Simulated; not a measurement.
Values are calculated unless marked as measured or tabulated.
All-electron atom: the mendelevium ion Md18+ in [Hg] 6p3 (not the ground configuration).

Code: a radial shooting solver on a logarithmic mesh with Libxc functionals. Model: Dirac Kohn-Sham, LDA (Slater exchange, Perdew-Wang correlation), spin-unpolarised, spherical densities, finite nucleus; open shells are shared between the two j in proportion to 2j + 1; Fermi nuclear charge, rms radius 5.89 fm (estimated from 0.836 A^(1/3) + 0.57 fm).

Energy parts (eV):
total: -971124.81
kinetic: 1259541.49
electron-nucleus: -2538378.23
Hartree: 322316.38
exchange-correlation: -14604.44

Orbitals (lengths in bohr, moments of r in powers of bohr; <r^-3> diverges for s and p1/2):
| orbital | occ. | eigenvalue (eV) | <1/r> | <r^-3> | small-component weight |
|---|---|---|---|---|---|
| 1s1/2 | 2 | -146072.5 | 146.2 | - | 1.59e-01 |
| 2s1/2 | 2 | -28638.66 | 37.86 | - | 3.82e-02 |
| 2p1/2 | 2 | -27772.78 | 37.97 | - | 3.85e-02 |
| 2p3/2 | 4 | -21622.35 | 25.41 | 49840 | 3.11e-02 |
| 3s1/2 | 2 | -7748.486 | 13.60 | - | 1.33e-02 |
| 3p1/2 | 2 | -7340.622 | 13.54 | - | 1.33e-02 |
| 3p3/2 | 4 | -5888.984 | 10.20 | 12890 | 1.11e-02 |
| 3d3/2 | 4 | -5244.152 | 10.11 | 2316 | 1.10e-02 |
| 3d5/2 | 6 | -4967.326 | 9.508 | 1678 | 1.05e-02 |
| 4s1/2 | 2 | -2375.058 | 5.849 | - | 5.02e-03 |
| 4p1/2 | 2 | -2183.889 | 5.751 | - | 4.93e-03 |
| 4p3/2 | 4 | -1785.821 | 4.602 | 3600 | 4.08e-03 |
| 4d3/2 | 4 | -1483.286 | 4.435 | 621.3 | 3.87e-03 |
| 4d5/2 | 6 | -1412.821 | 4.222 | 436.2 | 3.68e-03 |
| 4f5/2 | 6 | -1014.986 | 3.995 | 114.3 | 3.35e-03 |
| 4f7/2 | 8 | -995.1484 | 3.915 | 105.6 | 3.27e-03 |
| 5s1/2 | 2 | -850.2547 | 2.715 | - | 1.83e-03 |
| 5p1/2 | 2 | -768.9955 | 2.616 | - | 1.74e-03 |
| 5p3/2 | 4 | -657.8291 | 2.194 | 1018 | 1.45e-03 |
| 5d3/2 | 4 | -535.3939 | 2.019 | 160.1 | 1.27e-03 |
| 5d5/2 | 6 | -517.4464 | 1.942 | 112.2 | 1.21e-03 |
| 5f5/2 | 0 | -371.7054 | 1.666 | 23.69 | 9.28e-04 |
| 5f7/2 | 0 | -367.6583 | 1.641 | 21.90 | 9.09e-04 |
| 6s1/2 | 2 | -394.2061 | 1.388 | - | 7.11e-04 |
| 6p1/2 | 1 | -360.9571 | 1.323 | - | 6.64e-04 |
| 6p3/2 | 2 | -325.0827 | 1.163 | 338.3 | 5.78e-04 |
| 6d3/2 | 0 | -275.1251 | 1.061 | 52.98 | 5.04e-04 |
| 6d5/2 | 0 | -269.1475 | 1.034 | 37.75 | 4.89e-04 |
| 7s1/2 | 0 | -228.6646 | 0.8395 | - | 3.64e-04 |

The highest occupied level is 6p3/2 at -325.08 eV. The configuration is held as typed, so some empty levels lie below it. The density falls to 0.001 e/bohr^3 at r = 2.20 bohr. Summed over all electrons, <r^2> = 18.61 bohr^2, which gives a Langevin (diamagnetic) susceptibility term of -14.7 x 10^-6 cm^3/mol.

Cost: the run behind this needed 0.21 s of wall time on one thread (processor not recorded).
